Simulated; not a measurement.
Reaction (hydrogenolysis of a C–S bond): `[NH2][SbH][CH2]S` + H₂ → `[CH3][SbH][NH2]` + H₂S

Calculated with an electronic-structure code (gas phase, PBE0-D4/def2-TZVP geometries, no zero-point term in ΔE). CCSD(T)/CBS adds triple-zeta CCSD(T) − MP2 to the extrapolated MP2 energy (def2 sets, frozen cores). This one scheme is used for every species. Functionals use def2-TZVPP. B3LYP here is the variant with VWN-RPA as its local correlation; programs differ in this. Elements past krypton have def2 core potentials. For Sb outer-core shells are correlated without core-valence functions, which leaves a few kJ/mol of doubt a bond. Each species was taken in one conformer, which may not be the lowest.

`[NH2][SbH][CH2]S`:

Z-matrix (Å, degrees):
```
C
Sb 1 2.165
S 1 1.804 2 111.0
H 1 1.090 2 108.9 3 -116.6
H 1 1.090 2 110.3 3 124.5
N 2 2.038 1 95.3 3 170.7
H 2 1.717 1 91.5 3 72.9
H 3 1.344 1 97.5 2 58.1
H 6 1.011 2 114.7 1 -82.4
H 6 1.011 2 112.4 1 153.3
```

H₂:

Z-matrix (Å, degrees):
```
H
H 1 0.746
```

`[CH3][SbH][NH2]`:

Z-matrix (Å, degrees):
```
C
Sb 1 2.149
H 1 1.091 2 109.8
H 1 1.090 2 108.6 3 119.6
H 1 1.090 2 110.1 3 -120.6
N 2 2.038 1 93.9 3 166.5
H 2 1.726 1 92.6 3 67.6
H 6 1.012 2 113.9 1 -70.2
H 6 1.012 2 111.8 1 167.1
```

H₂S:

Z-matrix (Å, degrees):
```
S
H 1 1.341
H 1 1.341 2 92.3
```

CCSD(T)/CBS gives -73.2 kJ/mol.

Question: Another level gave -85.5 kJ/mol. Which?
A. BHLYP-D4/def2-TZVPP
B. MP2/def2-TZVPP
C. r2SCAN/def2-TZVPP
D. B3LYP/def2-TZVPP

Answer: D. B3LYP -85.5, BHLYP-D4 -80.2, r2SCAN -75.4, MP2/def2-TZVPP -70.2 kJ/mol.

Largest T1 diagnostic among the species: 0.013.

From PBE to PBE0 (25 % exact exchange), in def2-TZVPP and without D4, ΔE moves by −5.3 kJ/mol. At CCSD(T), def2-SVP lies −13.3 kJ/mol from the extrapolated value and def2-TZVPP −4.9 kJ/mol.

CCSD(T)/CBS has its own doubt, a few kJ/mol and more with outer-core shells, so smaller differences from it don't rank the levels.

Wall-clock times of runs on species here (2 to 10 atoms): PBE0-D4/def2-TZVPP single point (4 runs), 0.05 to 3.2 s each; CCSD(T)/def2-SVP single point (4 runs), 0.1 to 5.5 s each; BHLYP-D4/def2-TZVPP single point (4 runs), 0.1 to 75 s each; PBE0-D4/def2-TZVP relaxation (4 runs), 0.15 to 32 s each; CCSD(T)/def2-TZVPP single point (4 runs), 0.1 s to 2.2 min each; PBE0-D4/def2-TZVP vibrational analysis (4 runs), 0.15 s to 2.7 min each. They ran on 2 to 4 threads of AMD EPYC 7R43 or Arm Neoverse V1 (where recorded). Some hosts were shared with other jobs. The program was a development build.
